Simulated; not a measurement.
Isoelectronic series with 20 electrons, all held in the configuration [Ar] 4s2, which need not be the ground one along the series. Calculated with a radial shooting solver on a logarithmic mesh with Libxc functionals: non-relativistic Kohn-Sham, PBE, spin-unpolarised, spherical densities, point nucleus. Total energies (hartree) and orbital eigenvalues (eV):

ion    E (hartree)         4s         3p         3s         2p
Ca      -677.34882    -3.7533   -28.0590   -46.6862  -334.4558
Ni8+   -1480.42794  -119.6375  -265.1963  -303.9747  -1071.734
Kr16+  -2605.23163  -350.0855  -702.6706  -761.8644  -2252.645
Ru24+  -4051.17357  -690.6881  -1335.193  -1414.850  -3870.982
Te32+  -5818.11598  -1140.678  -2161.853  -2261.987  -5925.567
Nd40+   -7906.0072  -1699.793  -3182.340  -3302.958  -8415.986
Er48+  -10314.8234  -2367.916  -4396.519  -4537.622  -11342.05
Os56+  -13044.5518  -3144.988  -5804.319  -5965.911  -14703.68
Po64+  -16095.1850  -4030.976  -7405.703  -7587.783  -18500.80
U72+   -19466.7186  -5025.859  -9200.646  -9403.215  -22733.38
Fm80+  -23159.1496  -6129.624  -11189.13  -11412.19  -27401.41
Hs88+  -27172.4760  -7342.262  -13371.16  -13614.70  -32504.87
Lv96+  -31506.6962  -8663.766  -15746.71  -16010.74  -38043.74

Run times: 13 timed runs behind this needed 0.05 to 0.06 s of wall time each (median 0.05 s), on one thread (processor not recorded).
